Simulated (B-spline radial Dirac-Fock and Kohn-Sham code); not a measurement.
**Ionisation of each subshell: Rn³⁷⁺**

System: Rn³⁷⁺ in the configuration 1s2 2s2 2p6 3s2 3p6 3d10 4s2 4p6 4d10 4f3; nuclear rms radius 5.6915 fm (A = 222).

Input file task.json (cfg lists n, l and occupation; rrms is the nuclear radius in fm):

```json
{"items": [{
  "Z": 86,
  "q": 37,
  "cfg": [[1, 0, 2], [2, 0, 2], [2, 1, 6], [3, 0, 2], [3, 1, 6], [3, 2, 10], [4, 0, 2], [4, 1, 6], [4, 2, 10], [4, 3, 3]],
  "A": 222,
  "rrms": 5.6915,
  "do": ["binding"]
}]}
```

Run with: `python xray_run.py task.json out`

Method: Dirac-Fock energy differences between relaxed states, corrected for Breit and QED terms. Computed with a radial finite-basis atomic code. The model has no electron correlation. Energies are counted from the vacuum level.

All terms are in eV, carry their sign (relaxation lowers the binding energy) and add up to the binding energy; ⟨r⟩ is the mean radius of the orbital in the initial state.

| subshell | −ε (Koopmans) | relaxation | Breit | QED | binding energy | ⟨r⟩ (bohr) |
| --- | --- | --- | --- | --- | --- | --- |
| K | 100548.9 | -74.16 | -380.61 | -201.82 | 99892.3 | 0.015 |
| L1 | 19669.2 | -35.02 | -46.34 | -32.00 | 19555.8 | 0.063 |
| L2 | 18948.5 | -40.28 | -76.19 | -1.56 | 18830.5 | 0.051 |
| L3 | 16194.7 | -35.48 | -43.16 | -3.87 | 16112.2 | 0.060 |
| M1 | 5993.9 | -12.23 | -9.43 | -7.60 | 5964.6 | 0.162 |
| M2 | 5670.8 | -13.38 | -15.58 | -0.59 | 5641.3 | 0.152 |
| M3 | 5033.8 | -11.49 | -8.43 | -1.04 | 5012.9 | 0.169 |
| M4 | 4518.4 | -14.12 | -7.02 | 0.54 | 4497.8 | 0.146 |
| M5 | 4386.4 | -13.42 | -4.74 | 0.20 | 4368.4 | 0.151 |
| N1 | 2447.8 | -2.29 | -2.68 | -2.22 | 2440.6 | 0.340 |
| N2 | 2302.5 | -2.42 | -4.32 | -0.16 | 2295.6 | 0.337 |
| N3 | 2117.3 | -1.97 | -2.25 | -0.30 | 2112.8 | 0.364 |
| N4 | 1882.1 | -2.19 | -1.73 | 0.14 | 1878.4 | 0.356 |
| N5 | 1845.2 | -2.02 | -1.10 | 0.05 | 1842.1 | 0.364 |
| N6,7 | 1568.9 | -2.43 | -0.18 | 0.11 | 1566.4 | 0.341 |

For the deepest level, K (1s), the Breit terms make up -0.381 % of the binding energy, QED -0.202 % and orbital relaxation -0.074 %.

Spin-orbit splittings: 2p 2718.2 eV, 3p 628.4 eV, 3d 129.4 eV, 4p 182.9 eV, 4d 36.26 eV.

Going to the tabulated ground configuration of the next ion removes an electron from N6,7 (4f), computed at 1566.4 eV. NIST lists 1590 ± 70 eV as the ionisation energy of this species (theoretical), +23.61 eV from the computed value, within the stated uncertainty.
